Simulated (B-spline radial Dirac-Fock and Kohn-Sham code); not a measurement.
## Relativistic shifts of the levels of Bk⁺

System: Bk⁺, configuration [Rn] 5f9 7s1.

Both columns are ΔSCF binding energies of the configuration average from a radial B-spline solver: non-relativistic Hartree-Fock with a point nucleus, and Dirac-Fock with a finite nucleus and the Coulomb interaction alone, averaged over the two j levels with weights 2j+1.

```csv
shell,Hartree-Fock (eV),Dirac-Fock (eV),shift (eV),shift (%)
1s,112770.8,132448.7,+19677.95,+17.45
2s,19916.6,25404.3,+5487.72,+27.55
2p,19277.6,21179.9,+1902.22,+9.87
3s,5166.4,6592.2,+1425.83,+27.60
3p,4851.1,5401.7,+550.56,+11.35
3d,4268.2,4238.8,-29.35,-0.69
4s,1375.4,1772.8,+397.46,+28.90
4p,1225.9,1374.1,+148.18,+12.09
4d,948.4,937.6,-10.73,-1.13
4f,560.6,514.8,-45.86,-8.18
5s,316.9,417.6,+100.70,+31.77
5p,255.2,288.1,+32.82,+12.86
5d,145.5,139.3,-6.25,-4.29
5f,21.46,12.93,-8.53,-39.73
6p,32.36,36.04,+3.68,+11.38
7s,9.46,11.12,+1.66,+17.57
```

Relativity binds 1s, 2s, 2p, 3s, 3p, 4s, 4p, 5s, 5p, 6p, 7s more strongly, among those listed most of all 5s in relative terms, and 3d, 4d, 4f, 5d, 5f more weakly, because the contracted s and p shells screen the nucleus better.

Values without a named source are computed, but for edge energies of neutral atoms, which are taken from tables.
